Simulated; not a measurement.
A set of 12 reactions (ligand exchange), with CCSD(T)/CBS values in kJ/mol:

```json
{"reaction": "`N[SiH2][AsH]O` + `[NH2][GeH2][NH2]` → `N[SiH2][NH][GeH2][NH2]` + `O[AsH2]`", "ΔE": "-53.3"}
{"reaction": "`OC(F)O[SiH3]` + `[OH][Ge]([F])([F])[F]` → `[F][Ge]([F])([F])[O][SiH3]` + `OC(O)F`", "ΔE": "-9.9"}
{"reaction": "`CC(O)SP` + `OCS` → `OCSP` + `CC(O)S`", "ΔE": "5.7"}
{"reaction": "`[NH2][In]([Cl])[Br]` + NH₃ → `[NH2][In]([NH2])[Cl]` + HBr", "ΔE": "124.0"}
{"reaction": "`C[O][W](=[O])(=[S])[Cl]` + NH₃ → `C[O][W]([NH2])(=[O])=[S]` + HCl", "ΔE": "54.7"}
{"reaction": "`C[CH]([SiH3])[InH2]` + `N[SiH2]O[SiH3]` → `[SiH3]N[SiH2]O[SiH3]` + `C[CH2][InH2]`", "ΔE": "-46.2"}
{"reaction": "`[CH3][In]([CH3])[SeH]` + `O[SiH3]` → `[CH3][In]([CH3])[O][SiH3]` + H₂Se", "ΔE": "52.5"}
{"reaction": "`C=[C](F)[GeH3]` + `[SiH3]N[SiH3]` → `[SiH3][N]([SiH3])[GeH3]` + `C=CF`", "ΔE": "-32.0"}
{"reaction": "`C[O][Al]([OH])[O]C` + `O[SiH3]` → `C[O][Al]([OH])[O][SiH3]` + CH₃OH", "ΔE": "-35.5"}
{"reaction": "`[Cl][Zn][N]1C=C1` + `O[SiH3]` → `[SiH3][O][Zn][Cl]` + `C1=CN1`", "ΔE": "-73.1"}
{"reaction": "`CB[SiH](C)Cl` + `CCS` → `CBSCC` + `C[SiH2]Cl`", "ΔE": "-121.4"}
{"reaction": "`F[SiH](F)S[SiH](Cl)Cl` + `C=C[SiH2]S` → `C=C[SiH2]S[SiH](Cl)Cl` + `F[SiH](F)S`", "ΔE": "-10.2"}
```

Computed with an electronic-structure code on PBE0-D4/def2-TZVP structures; ΔE is electronic, products minus reactants. CCSD(T)/CBS is the MP2 limit (def2-TZVPP, def2-QZVPP) plus CCSD(T) − MP2 in def2-TZVPP, frozen cores. This one scheme is used for every species. DFT in def2-TZVPP. B3LYP here is the variant with VWN-RPA as its local correlation; programs differ in this. def2 core potentials past Kr. For As, Br, Ge, In, Se, W outer-core shells are correlated without core-valence functions, which leaves a few kJ/mol of doubt a bond. Scalar relativity is left out up to krypton. Each species was taken in one conformer, which may not be the lowest.

(1) Give the mean, mean absolute and largest difference (level minus CCSD(T)/CBS, kJ/mol) for: PBE-D4, r2SCAN-D4, B3LYP-D4, ωB97X-V, ωB97M-V, B2PLYP, PBE, HF/def2-TZVPP, MP2/def2-TZVPP, SCS-MP2/def2-TZVPP, HF/def2-QZVPP, SCS-MP2/def2-QZVPP, HF/CBS(def2), MP2/CBS(def2). (Estimate.)

The largest T1 diagnostic in the set is 0.022, for `C[O][W]([NH2])(=[O])=[S]` (customary mark 0.02).

CCSD(T)/CBS is a level of theory with its own doubt, and the functionals carry their triple-zeta basis error, so these figures describe this set and don't rank the functionals.

## Answers

(1) The program gave:
| level | mean | mean absolute | largest |
| --- | --- | --- | --- |
| PBE-D4 | 5.8 | 6.1 | 23.6 |
| r2SCAN-D4 | 3.0 | 3.7 | 12.8 |
| B3LYP-D4 | 1.5 | 3.0 | 11.3 |
| ωB97X-V | 0.1 | 2.3 | -5.2 |
| ωB97M-V | 0.5 | 1.9 | -3.6 |
| B2PLYP | 1.4 | 2.9 | 5.7 |
| PBE | 6.9 | 7.3 | 23.1 |
| HF/def2-TZVPP | -2.2 | 9.2 | -22.6 |
| MP2/def2-TZVPP | -0.1 | 3.7 | 13.4 |
| SCS-MP2/def2-TZVPP | -1.6 | 3.3 | 8.7 |
| HF/def2-QZVPP | -2.9 | 9.5 | -24.8 |
| SCS-MP2/def2-QZVPP | -1.2 | 3.0 | 10.1 |
| HF/CBS(def2) | -3.0 | 9.5 | -25.1 |
| MP2/CBS(def2) | 1.2 | 3.6 | 15.5 |

Wall-clock times of runs on species here (2 to 14 atoms): PBE-D4/def2-TZVPP single point (45 runs), 0.25 to 8 s each on 2 to 4 threads, plus one NVIDIA H100 GPU for 7 of the runs; B3LYP-D4/def2-TZVPP single point (45 runs), 0.25 to 11 s each on 2 to 4 threads, plus one NVIDIA H100 GPU for 7 of the runs; wB97X-V/def2-TZVPP single point (45 runs), 0.6 to 16 s each on 2 to 4 threads, plus one NVIDIA H100 GPU for 7 of the runs; CCSD(T)/def2-QZVPP single point (6 runs), 0.95 to 87 s each on 2 threads, plus one NVIDIA H100 GPU for one of the runs; PBE0-D4/def2-TZVP relaxation (45 runs), 0.65 s to 4.6 min each on 2 to 4 threads, plus one NVIDIA H100 GPU for 7 of the runs; PBE0-D4/def2-TZVP vibrational analysis (41 runs), 1.5 s to 4.5 min each on 2 to 4 threads, plus one NVIDIA H100 GPU for 4 of the runs. They ran on various AMD EPYC, Arm Neoverse and Intel Xeon processors (where recorded). Some hosts and some GPUs were shared, and the program was a development build.
